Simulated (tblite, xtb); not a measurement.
C$_{5}$H$_{6}$, charge +1, doublet, at a GFN2-xTB geometry (a state made from the parent by changing its charge; the spin is typed, not shown lowest). Base run: GFN1-xTB (xtb).

Geometry (Å):
```xyz
11

C     -0.9879     0.7187    -0.1799
C      0.3406     1.1359    -0.1366
C      1.2196    -0.0298     0.0990
C      0.2586    -1.1505     0.1852
C     -1.0377    -0.6692     0.0155
H     -1.8404     1.3572    -0.3377
H      0.6921     2.1482    -0.2546
H      1.8267     0.0763     1.0073
H      1.9593    -0.1688    -0.6999
H      0.5370    -2.1782     0.3544
H     -1.9344    -1.2650     0.0313
```
Charge +1, spin multiplicity 2.
All else is at xtb's defaults.
Base energy -13.22796 Eh.

Programs used: tblite, xtb; a row that names a program was run with it.

Each row names what was changed in the base input (with any setting that the change needs).

```json
[
 {"change": "base", "ΔE vs base (kJ/mol)": "0.00", "G_solv (kcal/mol)": "-", "SCF cycles": "9"},
 {"change": "program = tblite; method = gfn1; option = --spin-polarized", "ΔE vs base (kJ/mol)": "-11.16", "G_solv (kcal/mol)": "-", "SCF cycles": "-"},
 {"change": "acc = 0.0001", "ΔE vs base (kJ/mol)": "0.00", "G_solv (kcal/mol)": "-", "SCF cycles": "13"},
 {"change": "program = tblite; method = gfn1", "ΔE vs base (kJ/mol)": "0.00", "G_solv (kcal/mol)": "-", "SCF cycles": "-"},
 {"change": "alpb = ch2cl2", "ΔE vs base (kJ/mol)": "-205.7", "G_solv (kcal/mol)": "-49.20", "SCF cycles": "9"},
 {"change": "acc = 0.1", "ΔE vs base (kJ/mol)": "0.00", "G_solv (kcal/mol)": "-", "SCF cycles": "10"},
 {"change": "gbsa = toluene", "ΔE vs base (kJ/mol)": "-193.9", "G_solv (kcal/mol)": "-46.36", "SCF cycles": "9"},
 {"change": "program = tblite; method = gfn1; option = (--guess, eeq)", "ΔE vs base (kJ/mol)": "0.00", "G_solv (kcal/mol)": "-", "SCF cycles": "-"}
]
```

ALPB and GBSA are two models with their own fitted parameters for each solvent, which aren't always the measured dielectric constant.
